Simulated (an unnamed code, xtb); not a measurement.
Stretching the Se4–H5 bond in AlH3Se (SMILES [AlH2][SeH]) (multiplicity 1 held, fragments rigid). Energies count from the point at 1.472 Å.
Geometry at that point (charge 0, multiplicity 1):
```xyz
5

Al     0.364     0.027    -1.557
H     -0.699    -0.570    -2.552
H      1.745     0.642    -1.994
Se    -0.201    -0.030     0.697
H      1.061     0.607     1.107
```

Restricted levels (R-, RO-) in cc, def2 and unpolarised 6-31G sets keep to the state of the molecule at rest. Unrestricted levels (U-) break spin symmetry where that is lower. Active spaces are followed from a long bond inwards. Levels need not reach the same state.

Frozen-core correlation. Filled d and f shells under p-block atoms count as core.

Programs: unnamed code (Gaussian orbitals); xtb for the GFN methods. Values without a source in brackets are computed. The GFN methods have no spin term and hold the electronic entropy of 300 K.

| level | energy at R = 4.710 Å (eV) |
|---|---|
| GFN2-xTB | 3.551 |
| R-HF/def2-SVP | 7.533 |
| U-SCS-MP2/def2-SVP | 3.396 |
| R-CCSD/def2-SVP | 3.902 |
| R-CCSDT(Q)/def2-SVP | 3.405 |
| SC-NEVPT2 on CASSCF(4,3)/def2-SVP | (withheld) |
| FIC-NEVPT4(SD) on CASSCF(4,3)/def2-SVP | 3.402 |
| FIC-MRCISD on CASSCF(4,3)/def2-SVP | 3.388 |
| FIC-MRCISD+Q on CASSCF(4,3)/def2-SVP | 3.418 |

With the bond this far stretched, R-CCSD on its closed-shell reference ends too high (3.902 eV), and R-HF far more so: this is a failure of those methods, not the bond's true energy.

Q: What belongs in the gaps?

A: 
- SC-NEVPT2 on CASSCF(4,3)/def2-SVP, energy at R = 4.710 Å (eV): 3.304

Doubts at one or more of the structures used: a restricted determinant that unrestricted orbitals would lower (R-HF/def2-SVP, R-CCSD/def2-SVP, R-CCSDT(Q)/def2-SVP); a spin-contaminated determinant (U-SCS-MP2/def2-SVP); other coupled-cluster roots lie near (R-CCSD/def2-SVP, R-CCSDT(Q)/def2-SVP); active orbitals that take no part (SC-NEVPT2 on CASSCF(4,3)/def2-SVP, FIC-NEVPT4(SD) on CASSCF(4,3)/def2-SVP, FIC-MRCISD on CASSCF(4,3)/def2-SVP, FIC-MRCISD+Q on CASSCF(4,3)/def2-SVP).

The unnamed code is a program for electronic structure.
